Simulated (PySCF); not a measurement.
## Substituent effects on chemical shifts

Parent skeleton `[CH2:1]=[N:2][SiH:3]([NH2:4])[PH2:5]`; one hydrogen on atom 3 is replaced by X. Hydrogens on one atom are averaged.

Theoretical values (PySCF): GIAO PBE0/pcSseg-1 shieldings, geometry from GFN2-xTB. One computed conformer, no solvent, non-relativistic Hamiltonian, averaged over atoms made equivalent by symmetry, fast rotation or ring inversion.

Shifts are taken against calculated references (same method and geometry level): ¹³C (σref 186.93) and ²⁹Si (σref 349.16) and ¹H (σref 31.72) vs TMS; NH3 for ¹⁵N (σref 267.73); ³¹P (σref 318.38) against H3PO4.

Known members:
```
          X     C1     N2    Si3    N4      P5  H(C1)  H(P5)
        PH2  172.7  442.6    9.1  29.7  -271.6   8.52   1.21
        NH2  169.1  436.4  -11.0  37.8  -297.9   8.35   0.92
isopropenyl  171.4  440.3   -6.2  38.6  -299.5   8.44   0.95
    ethynyl  175.0  432.6  -32.2  29.2  -270.1   8.79   1.21
        tBu  172.0  441.4    8.5  30.7  -312.8   8.47   0.73
```

Four more derivatives gave (δ, ppm):
```tsv
compound	C1	N2	Si3	N4	P5	H(C1)	H(P5)
1	168.1	432.0	17.7	23.4	-321.7	8.51	0.77
2	174.7	424.7	-17.0	30.7	-282.1	8.46	1.37
3	170.7	435.3	-31.7	30.7	-279.5	8.53	1.13
4	169.7	444.2	3.0	32.0	-301.9	8.39	0.80
```

**Question.** Their substituents are CH3, N-pyrrolyl, cBu, propynyl. Which is which?

**Answer.** 1: X = cBu (C=N[Si@](N)(P)C1CCC1); 2: X = N-pyrrolyl (C=N[Si@@](N)(P)n1cccc1); 3: X = propynyl (C=N[Si@@](N)(P)C#CC); 4: X = CH3 (C=N[Si@](C)(N)P).

Experimental scales use liquid or dissolved standards, which lie at an offset from isolated NH3 (liquid NH3: subtract about 20 ppm) and H3PO4. Unscaled 15N shifts of sp2 nitrogen come out 20 to 40 ppm too high even then.

Timing: 9 timed runs behind this (PBE0/pcSseg-1 NMR shielding; inputs of 14 to 24 atoms) took 21 s to 1.9 min of wall time each (median 63 s), on one thread of Arm Neoverse N1 or Arm Neoverse V1. The hosts were shared, so the times are rough.
